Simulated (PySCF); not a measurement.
A species of formula C7H14 has this rotational fingerprint, computed with PBE0/def2-SVPD in PySCF (dipole) on a GFN2-xTB geometry, gas phase:

```
Rotational constants : A = 4159, B = 1636, C = 1605 MHz
Dipole components    : |μa| = 0.31 D, |μb| = 0.08 D, |μc| = 0.05 D
Inertial defect      : -115.56 u·Å²
κ                    : -0.98
```

Question: Which candidate fits, each taken in the one conformer that was computed?
A. `[CH2:1]=[C:2]([CH3:3])[CH2:4][CH:5]([CH3:6])[CH3:7]` with C1–C2–C4–C5 113°, C2–C4–C5–C6 177°
B. `[CH3:1][CH2:2][CH2:3][C@@H:4]1[CH2:5][C@H:6]1[CH3:7]` with C1–C2–C3–C4 178°, C2–C3–C4–C5 -83°
C. `[CH3:1][C:2]([CH3:3])=[CH:4][CH:5]([CH3:6])[CH3:7]` with C2–C4–C5–C6 120°
D. `[CH2:1]=[CH:2][CH2:3][C:4]([CH3:5])([CH3:6])[CH3:7]` with C1–C2–C3–C4 116°

Answer: D. It is C=CCC(C)(C)C, a near-prolate asymmetric top, point group C1. The candidates at the same level (rigid rotor, commonest isotopes):

```json
{"SMILES": "C=C(C)CC(C)C", "A (MHz)": "4228", "B (MHz)": "1555", "C (MHz)": "1444", "μa (D)": "0.27", "μb (D)": "0.44", "μc (D)": "0.25", "Δ (u·Å²)": "-94.56", "point group": "C1", "rotor": "near-prolate asymmetric top"}
{"SMILES": "C=CCC(C)(C)C", "A (MHz)": "4159", "B (MHz)": "1636", "C (MHz)": "1605", "μa (D)": "0.31", "μb (D)": "0.08", "μc (D)": "0.05", "Δ (u·Å²)": "-115.56", "point group": "C1", "rotor": "near-prolate asymmetric top"}
{"SMILES": "CC(C)=CC(C)C", "A (MHz)": "4263", "B (MHz)": "1359", "C (MHz)": "1341", "μa (D)": "0.20", "μb (D)": "0.29", "μc (D)": "0.00", "Δ (u·Å²)": "-113.65", "point group": "Cs", "rotor": "near-prolate asymmetric top"}
{"SMILES": "CCC[C@@H]1C[C@H]1C", "A (MHz)": "8212", "B (MHz)": "1076", "C (MHz)": "1032", "μa (D)": "0.02", "μb (D)": "0.08", "μc (D)": "0.03", "Δ (u·Å²)": "-41.57", "point group": "C1", "rotor": "near-prolate asymmetric top"}
```

`CCC[C@@H]1C[C@H]1C` has A 97 % too high; `C=C(C)CC(C)C` has C 10 % too low; `CC(C)=CC(C)C` has B 17 % too low. No structure here is proved a minimum.

Run times: 4 timed runs behind this (TDDFT PBE0/def2-SVPD; inputs of 21 atoms) took 34 to 74 s of wall time each, on one thread of various Arm Neoverse and Intel Xeon processors. The hosts were shared, so the times are rough.
